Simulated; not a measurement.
Values are calculated unless marked as measured or tabulated.
Species: the hafnium ion Hf4+. Configuration: [Xe] 4f14. Code: a radial shooting solver on a logarithmic mesh with Libxc functionals. Model: scalar-relativistic Kohn-Sham, HCTH/407, spin-polarised, spherical densities, point nucleus.

Normalised radial functions P(r) = r R(r), r in bohr:

r              4d       5s
0.002775   0.0003   0.1215
0.003179   0.0004   0.1316
0.003642   0.0005   0.1418
0.004173   0.0008   0.1518
0.004819   0.0011   0.1617
0.005521   0.0016   0.1700
0.006326   0.0024   0.1766
0.007247   0.0034   0.1808
0.00837    0.0050   0.1818
0.009589   0.0071   0.1784
0.01099    0.0102   0.1698
0.01259    0.0146   0.1550
0.01454    0.0211   0.1314
0.01665    0.0297   0.1007
0.01908    0.0417   0.0616
0.02186    0.0580   0.0143
0.02525    0.0816  -0.0435
0.02892    0.1114  -0.1028
0.03314    0.1505  -0.1626
0.03796    0.2005  -0.2176
0.04384    0.2673  -0.2625
0.05023    0.3442  -0.2840
0.05755    0.4343  -0.2770
0.06593    0.5349  -0.2352
0.07614    0.6470  -0.1500
0.08724    0.7480  -0.0347
0.09995    0.8307   0.1022
0.1145     0.8776   0.2405
0.1322     0.8661   0.3578
0.1515     0.7779   0.4097
0.1736     0.6010   0.3795
0.1989     0.3329   0.2572
0.2297    -0.0357   0.0412
0.2631    -0.4316  -0.2048
0.3015    -0.8274  -0.4326
0.3454    -1.1701  -0.5779
0.3989    -1.4215  -0.5848
0.457     -1.5217  -0.4320
0.5236    -1.4842  -0.1453
0.5998    -1.3306   0.2195
0.6927    -1.0859   0.6087
0.7936    -0.8257   0.9046
0.9093    -0.5788   1.0810
1.042     -0.3725   1.1199
1.203     -0.2113   1.0265
1.378     -0.1114   0.8499
1.579     -0.0524   0.6355
1.809     -0.0217   0.4270
2.089     -0.0072   0.2488
2.394     -0.0022   0.1331
2.743     -0.0005   0.0625
3.142     -0.0001   0.0251
3.629     0.0000   0.0079
4.157     0.0000   0.0022

4d: eigenvalue -249.68 eV, 1 radial node at r = 0.227 bohr, <r> = 0.534 bohr, 90 % of the charge inside 0.803 bohr. 5s: eigenvalue -108.63 eV, 4 radial nodes at r = 0.0227, 0.0904, 0.235, 0.554 bohr, <r> = 1.12 bohr, 90 % of the charge inside 1.61 bohr.

The run behind this took 0.38 s (wall time) on one thread (processor not recorded).
